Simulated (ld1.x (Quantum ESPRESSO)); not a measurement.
No PAW: all-electron and pseudo phase curves

No (Z = 102), PAW, made with ld1.x (Quantum ESPRESSO) 7.5 (LDA (PZ), scalar-relativistic). Core [Xe] 4f14 5d10, reference 5f13.5 6s2 6p6 6d0.5 7s2 7p0. Waves: 6s (bound): rcut 1.70, rcutus 2.30 bohr; 7s (bound): rcut 1.70, rcutus 2.30 bohr; 6p (bound): rcut 2.35, rcutus 2.65 bohr; 7p (bound, empty): rcut 2.35, rcutus 2.65 bohr; 6d (bound): rcut 2.35, rcutus 2.95 bohr; 6d channel at 3.25 Ry: rcut 2.35, rcutus 2.95 bohr; 5f (bound): rcut 1.35, rcutus 1.55 bohr; 5f channel at 0.3 Ry: rcut 1.35, rcutus 1.55 bohr. Local part: all-electron potential smoothed inside 2.05 bohr (lloc = -1). Core correction: Bessel-smoothed model core inside 1.45 bohr. Augmentation charge: BG, radius 1.30 bohr.

The phase is arctan(r·u′/u) with u = r·R(r), unwrapped; energies in Ry, scanned from -7 to 5 Ry. A pole is an energy at which the radial function vanishes at the test radius. The pseudo phase is shifted by a multiple of π to meet the all-electron one at the reference energy, and phase errors are pseudo minus all-electron; the curves can meet again beyond the range given. Levels narrower than the energy grid can be missing from the lists of poles. n/a: not evaluated, since a narrow level or a reset projector energy made the automatic matching unsafe.

Question: For each channel, where are the poles, and over which energies does the pseudopotential scatter like the atom?

Answer:

```tsv
channel	radius (bohr)	reference energy (Ry)	poles, all-electron	poles, pseudo	unbroken range about the reference energy with phases within 0.05 rad	phase error 1 Ry above the reference energy (rad)
s	3.22	-0.36	1.11	1.12	n/a	n/a
p	3.22	-0.08	-1.98, 2.77	-3.20, -1.98, 2.46	-3.1 to 3.2	-0.040
d	3.22	-0.08	0.59	0.58	the whole range	-0.003
f	3.22	-0.63	-0.62, 3.18	-0.62, 3.19	the whole range	+0.000
```

The ghost test of this file was not conclusive. Its overlap operator is not positive definite in a basis up to 400 Ry (lowest eigenvalue p -0.28), so the file is unfit for use: the generalised eigenproblem breaks down once the basis is large enough, and its test numbers describe a broken file.

Phases in the f channel:

```json
{"E (Ry)": "-7.00", "all-electron": "1.458", "pseudo": "1.458"}
{"E (Ry)": "-6.74", "all-electron": "1.456", "pseudo": "1.456"}
{"E (Ry)": "-6.48", "all-electron": "1.454", "pseudo": "1.454"}
{"E (Ry)": "-6.22", "all-electron": "1.452", "pseudo": "1.452"}
{"E (Ry)": "-5.96", "all-electron": "1.449", "pseudo": "1.449"}
{"E (Ry)": "-5.70", "all-electron": "1.447", "pseudo": "1.447"}
{"E (Ry)": "-5.44", "all-electron": "1.444", "pseudo": "1.444"}
{"E (Ry)": "-5.18", "all-electron": "1.441", "pseudo": "1.441"}
{"E (Ry)": "-4.92", "all-electron": "1.438", "pseudo": "1.438"}
{"E (Ry)": "-4.66", "all-electron": "1.435", "pseudo": "1.435"}
{"E (Ry)": "-4.40", "all-electron": "1.432", "pseudo": "1.432"}
{"E (Ry)": "-4.14", "all-electron": "1.428", "pseudo": "1.428"}
{"E (Ry)": "-3.88", "all-electron": "1.424", "pseudo": "1.424"}
{"E (Ry)": "-3.62", "all-electron": "1.419", "pseudo": "1.419"}
{"E (Ry)": "-3.36", "all-electron": "1.414", "pseudo": "1.414"}
{"E (Ry)": "-3.10", "all-electron": "1.409", "pseudo": "1.409"}
{"E (Ry)": "-2.84", "all-electron": "1.403", "pseudo": "1.403"}
{"E (Ry)": "-2.58", "all-electron": "1.396", "pseudo": "1.396"}
{"E (Ry)": "-2.32", "all-electron": "1.389", "pseudo": "1.389"}
{"E (Ry)": "-2.06", "all-electron": "1.380", "pseudo": "1.380"}
{"E (Ry)": "-1.80", "all-electron": "1.369", "pseudo": "1.369"}
{"E (Ry)": "-1.54", "all-electron": "1.357", "pseudo": "1.357"}
{"E (Ry)": "-1.28", "all-electron": "1.341", "pseudo": "1.341"}
{"E (Ry)": "-1.02", "all-electron": "1.318", "pseudo": "1.318"}
{"E (Ry)": "-0.76", "all-electron": "1.250", "pseudo": "1.250"}
{"E (Ry)": "-0.50", "all-electron": "-1.787", "pseudo": "-1.787"}
{"E (Ry)": "-0.24", "all-electron": "-1.850", "pseudo": "-1.850"}
{"E (Ry)": "0.02", "all-electron": "-1.895", "pseudo": "-1.895"}
{"E (Ry)": "0.28", "all-electron": "-1.952", "pseudo": "-1.952"}
{"E (Ry)": "0.54", "all-electron": "-2.035", "pseudo": "-2.035"}
{"E (Ry)": "0.80", "all-electron": "-2.175", "pseudo": "-2.175"}
{"E (Ry)": "1.06", "all-electron": "-2.451", "pseudo": "-2.451"}
{"E (Ry)": "1.32", "all-electron": "-3.044", "pseudo": "-3.044"}
{"E (Ry)": "1.58", "all-electron": "-3.809", "pseudo": "-3.809"}
{"E (Ry)": "1.84", "all-electron": "-4.233", "pseudo": "-4.233"}
{"E (Ry)": "2.10", "all-electron": "-4.433", "pseudo": "-4.433"}
{"E (Ry)": "2.36", "all-electron": "-4.543", "pseudo": "-4.543"}
{"E (Ry)": "2.62", "all-electron": "-4.614", "pseudo": "-4.614"}
{"E (Ry)": "2.88", "all-electron": "-4.665", "pseudo": "-4.665"}
{"E (Ry)": "3.14", "all-electron": "-4.706", "pseudo": "-4.706"}
{"E (Ry)": "3.40", "all-electron": "-4.742", "pseudo": "-4.741"}
{"E (Ry)": "3.66", "all-electron": "-4.775", "pseudo": "-4.774"}
{"E (Ry)": "3.92", "all-electron": "-4.809", "pseudo": "-4.809"}
{"E (Ry)": "4.18", "all-electron": "-4.848", "pseudo": "-4.847"}
{"E (Ry)": "4.44", "all-electron": "-4.896", "pseudo": "-4.894"}
{"E (Ry)": "4.70", "all-electron": "-4.963", "pseudo": "-4.959"}
{"E (Ry)": "4.96", "all-electron": "-5.073", "pseudo": "-5.062"}
```

Time and hardware: the calculation behind this took 1.7 s of wall time on one thread (processor not recorded).
